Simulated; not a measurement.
Results of a calculation; reference values are marked as such.
Species: Ra56+. Configuration: [Ar] 3d10 4s2 4p2 (the NIST ground configuration). Level of theory: Dirac Kohn-Sham, PBE, spin-unpolarised, spherical densities, point nucleus; open shells are shared between the two j in proportion to 2j + 1 (a radial shooting solver on a logarithmic mesh with Libxc functionals).

Normalised radial functions P(r) = r R(r) (large component), r in bohr:

r            4p1/2
0.0005693   0.0289
0.000816    0.0398
0.00116     0.0552
0.001663    0.0784
0.002365    0.1123
0.003389    0.1647
0.004819    0.2417
0.006908    0.3575
0.009901    0.5191
0.01408     0.7143
0.02018     0.9031
0.02869     0.9552
0.04113     0.6697
0.05848    -0.0790
0.08382    -1.0494
0.1201     -1.2800
0.1708     -0.0053
0.2448      1.8095
0.3482      1.9683
0.499       0.7553
0.7096      0.0936
1.017       0.0023

4p1/2: eigenvalue -3662.6 eV, 2 radial nodes at r = 0.0568, 0.171 bohr, <r> = 0.301 bohr, 90 % of the charge inside 0.431 bohr.

Cost: the calculation behind this took 0.11 s of wall time on one thread (processor not recorded).
